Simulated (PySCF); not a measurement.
Molecule: SMILES COB(F)P, CH$_{5}$BFOP.

Atoms are numbered as in `[CH3:1][O:2][B:3]([F:4])[PH2:5]` (H(Xn): hydrogen on atom n).

Spin–spin couplings on one PBE0-D3(BJ)/def2-SVP geometry, PySCF 2.14.0 with density-fitted response routines, gas phase, non-relativistic, equivalent pairs averaged (spin–dipole term only in couplings to heteroatoms); isotopes 31P, 1H, 13C, 11B, 19F, 17O; basis pcJ-1.

Problem. How do the couplings (Hz) change with the functional? Times are CPU seconds on shared hosts with different chips, so compare them loosely.

Solution. 
```
functional  functions  1J(P5,H(P5))  1J(C1,H(C1))  1J(B3,P5)  1J(B3,F4)  1J(O2,B3)  2J(F4,P5)  2J(H(C1),H(C1))  core-s
        HF        189         280.8         182.9      161.9      -52.8      -20.5       63.9            -26.1      27
       LDA        189         152.4         113.5       31.2     -219.1        6.1      -31.2             -7.6      14
       PBE        189         158.4         137.0       45.1     -221.4        4.9      -13.6            -10.5      19
       KT2        189         201.4         144.9       46.5     -248.6       12.7      -22.2            -14.6      20
      PBE0        189         179.8         142.1       66.0     -182.1       -0.4        5.1            -12.6      31
     B97-2        189         215.0         136.4       92.6     -177.5       -2.0       13.4            -10.7      32
 BHandHLYP        189         227.7         162.2       97.6     -138.3       -7.5       23.8            -15.0      36
 CAM-B3LYP        189         185.6         147.9       68.5     -175.7       -1.8        4.8            -12.4      47
```

Hardware for the timed runs behind this: one thread of Arm Neoverse N1 or Arm Neoverse V1. The machines were shared with other jobs.
